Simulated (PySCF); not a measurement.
Ionisation energy of No⁵⁸⁺ by level of theory

No⁵⁸⁺ [Kr] 4d8 (3F) → No⁵⁹⁺ [Kr] 4d7 (4F), as a difference of total energies. Computed with PySCF 2.14 in an uncontracted even-tempered set (18 s from 8.9 bohr⁻², ratio 2.5; 14 p from 12 bohr⁻², ratio 2.5; 8 d from 12 bohr⁻², ratio 2.5; 4 f from 53 bohr⁻², ratio 2.7; 3 g from 80 bohr⁻², ratio 2.7), with scalar relativity by spin-free X2C-1e. Correlated levels: outer shells: [Ar] 3d10 frozen; virtual orbitals above 40 to 60 times the deepest correlated orbital energy dropped. The calculations carry no spin-orbit coupling.

```
                method  ionisation energy (eV)
                   UHF                  3828.2
                   LDA                  3830.1
                   PBE                  3830.2
                  PBE0                  3830.3
                r2SCAN                  3830.8
    MP2 (outer shells)                  3828.6
SCS-MP2 (outer shells)                  3828.6
```

Spin-orbit coupling is strong in these open shells (close to jj coupling). The scalar numbers leave it out and a first-order estimate fails, so it can dominate the gap to the real levels.

Breit and QED terms and the two-electron picture change are absent.

For comparison: 3790 ± 6 eV (theoretical estimate listed by NIST; NIST Atomic Spectra Database, ionization energies).
